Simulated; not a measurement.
The lawrencium ion Lr+, configuration [Rn] 5f14 7s2 (the NIST ground configuration). Method: Dirac Kohn-Sham, LDA (Slater exchange, Perdew-Wang correlation), spin-unpolarised, spherical densities, point nucleus; computed with a radial shooting solver on a logarithmic mesh with Libxc functionals.

Radial electron density D(r) = 4 pi r^2 rho(r):

| r (bohr) | D(r) (e/bohr) |
|---|---|
| 0.002362 | 105.0 |
| 0.003253 | 133.1 |
| 0.004444 | 157.2 |
| 0.006071 | 171.3 |
| 0.00836 | 169.8 |
| 0.01142 | 156.3 |
| 0.01573 | 147.9 |
| 0.02149 | 164.7 |
| 0.02959 | 197.3 |
| 0.04043 | 200.5 |
| 0.05523 | 172.0 |
| 0.07606 | 180.0 |
| 0.1039 | 203.9 |
| 0.1431 | 155.9 |
| 0.1955 | 140.3 |
| 0.2692 | 148.5 |
| 0.3678 | 82.76 |
| 0.5024 | 57.01 |
| 0.6919 | 50.53 |
| 0.9453 | 30.49 |
| 1.302 | 15.63 |
| 1.778 | 6.202 |
| 2.449 | 2.048 |
| 3.346 | 0.8486 |
| 4.571 | 0.2518 |
| 6.295 | 0.02733 |
| 8.6 | 0.0008434 |

D(r) has 5 maxima, at r = 0.00690, 0.0353, 0.101, 0.243, 0.544 bohr, and minima at 0.0152, 0.0623, 0.175, 0.506 bohr, inside which lie 2.14, 10.72, 30.24, 64.42 electrons.

The calculation behind this took 0.2 s of wall time on one thread of Arm Neoverse V2. The host was shared, so the time is rough.
